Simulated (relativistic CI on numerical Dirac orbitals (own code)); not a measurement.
**Hyperfine structure of Pa17+, mass number 231**

Calculated at this level of theory: Dirac-Coulomb-Breit CI, KLI orbitals optimised for each configuration, a model potential for QED, unscaled Slater integrals (own radial code, finite nucleus).

Configuration list (outside the closed core [Kr] 4d10 4f14): 5s²5p⁶5d⁶, 5s²5p⁶5d⁵5f, 5s²5p⁵5d⁷, 5s²5p⁶5d⁵6s, 5s²5p⁴5d⁸, 5s²5p⁶5d⁵5g, 5s²5p⁶5d⁵6p, 5s5p⁶5d⁷, 5s²5p⁶5d⁴6s², 5s²5p⁶5d⁴5f6s, 5s²5p⁶5d⁵6d, 5p⁶5d⁸, 5s²5p⁶5d⁵7s, 5s5p⁶5d⁵6s², 5s5p⁶5d⁶6s, 5p⁶5d⁷6s. Levels of other configurations are missing.

Nuclear spin I = 3/2, μ = 1.99 μN, Q = -1.72 b (tables of Stone and Pyykkö). The electronic factors are computed for point nuclear moments, without core polarisation or the Bohr-Weisskopf and QED corrections.

```csv
Level,E (cm⁻¹),A (MHz),B (MHz)
5s²5p⁶5d⁶ ⁵D3,56174.3,1794,-548
5s²5p⁶5d⁶ ⁵D1,63115.0,3693,4170
5s²5p⁶5d⁶ ³G5,78421.3,6306,-6590
5s²5p⁶5d⁶ ³H6,80562.5,7106,12600
5s²5p⁶5d⁶ ³P1,107910.7,4435,-9170
```

Levels with J = 0, under 50 % of one LS term, or S terms without an open s electron are left out. Small factors come from cancelling terms and can be off by tens of per cent or more.

At this charge energies of transitions that change n are usually good to better than 1 %, and those within a shell (Δn = 0) to a few per cent. Terms inside the open d or f shell come out 10 to 20 % too wide with unscaled integrals.

Task: Give the hyperfine levels of 5s²5p⁶5d⁶ ⁵D1 relative to its centre of gravity.

Result: With K = F(F + 1) − I(I + 1) − J(J + 1), E = AK/2 + B[¾K(K + 1) − I(I + 1)J(J + 1)]/[2I(2I − 1)J(2J − 1)]: F = 1/2: -4015, F = 3/2: -7866, F = 5/2: 6582 MHz.

LS names give the leading component of a level, which can be under half, so a name can repeat, a term be missing and a line seem to break the LS rules.

Cost: the run behind this took 4.3 s (wall time) on one thread (processor not recorded).
